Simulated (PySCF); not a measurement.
Ionisation energy of Po²⁺ by level of theory

Po²⁺ [Xe] 4f14 5d10 6s2 6p2 (3P) → Po³⁺ [Xe] 4f14 5d10 6s2 6p1 (2P), as a difference of total energies. Computed with PySCF 2.14 in aug-cc-pVQZ-PP with ECP60MDF (7s7p5d3f2g, 92 functions), with scalar relativity through the core potential. Correlated levels: valence: 5s2 5p6 5d10 frozen. The calculations carry no spin-orbit coupling.

Task: Order these methods by the ionisation energy they give, lowest first.
A. CCSD(T) (valence)
B. UHF
C. MP2 (valence)
D. SCS-MP2 (valence)

Result: B (25.603 eV), D (25.861 eV), C (25.919 eV), A (25.967 eV).

Spin-orbit coupling is strong in these open shells (close to jj coupling). The scalar numbers leave it out and a first-order estimate fails, so it can dominate the gap to the real levels.

Errors of the correlated levels include the incompleteness of this basis and the frozen core.

For comparison: 27.3 ± 0.7 eV (semi-empirical (NIST evaluation); NIST Atomic Spectra Database, ionization energies).
